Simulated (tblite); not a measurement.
Nitrosyl bromide, BrNO.
InChI=1S/BrNO/c1-2-3

Level: GFN2-xTB in tblite, geometry and Hessian alike; calculated harmonic values, unscaled, isolated species. Errors from tens to a few hundred cm⁻¹ against measured bands are possible.

Harmonic wavenumbers (cm⁻¹): 301.3, 559.1, 1737.6.

A = 90906, B = 4135, C = 3955 MHz; mass 108.916 u (most abundant isotopes); point group Cs, symmetry number 1.

Q: What is the zero-point energy?

A: ½Σν̃ = 1299 cm⁻¹ = 3.71 kcal/mol.

Q: What is S at 350 K and 1 bar for an ideal gas of classical rigid rotors and harmonic oscillators?

A: Translation 40.80, rotation 23.37, vibration 2.42: S = 66.6 cal/(mol K).

Q: And Cp and H(350 K) − H(0)?

A: Cp = 11.08 cal/(mol K), of which vibrations give 3.13 (their classical limit is 3 R = 6.0); H(350 K) − H(0) = 3.32 kcal/mol without the zero-point energy, 0.53 from vibrations.

Q: How do the functions run with temperature in this model?

A: 
| T (K) | S (cal/(mol K)) | Cp (cal/(mol K)) | H − H(0) (kcal/mol) | G − H(0) (kcal/mol) | ln q(vib) |
| --- | --- | --- | --- | --- | --- |
| 150 | 57.9 | 9.3 | 1.25 | -7.44 | 0.06 |
| 250 | 63.0 | 10.4 | 2.24 | -13.50 | 0.24 |
| 298.15 | 64.8 | 10.8 | 2.75 | -16.58 | 0.34 |
| 400 | 68.1 | 11.3 | 3.88 | -23.36 | 0.56 |
| 600 | 72.8 | 12.1 | 6.23 | -37.48 | 0.98 |
| 900 | 77.9 | 12.8 | 9.98 | -60.13 | 1.55 |

q(vib) and H(0) count from the zero-point level.

Q: Which modes carry the vibrational entropy at 350 K?

A: 301.3 cm⁻¹: 1.68; 559.1 cm⁻¹: 0.72; 1737.6 cm⁻¹: 0.01 cal/(mol K).

Q: What must be added to the electronic energy to get the Gibbs energy at 350 K and 1 bar?

A: ZPE + [H(350 K) − H(0)] − T·S = 3.71 + 3.32 − 23.31 = -16.28 kcal/mol.

The GFN2-xTB harmonic vibrations run behind this (3 atoms in its input) needed 0.03 s (wall time) on one thread of Arm Neoverse V1. The host was shared with other jobs.
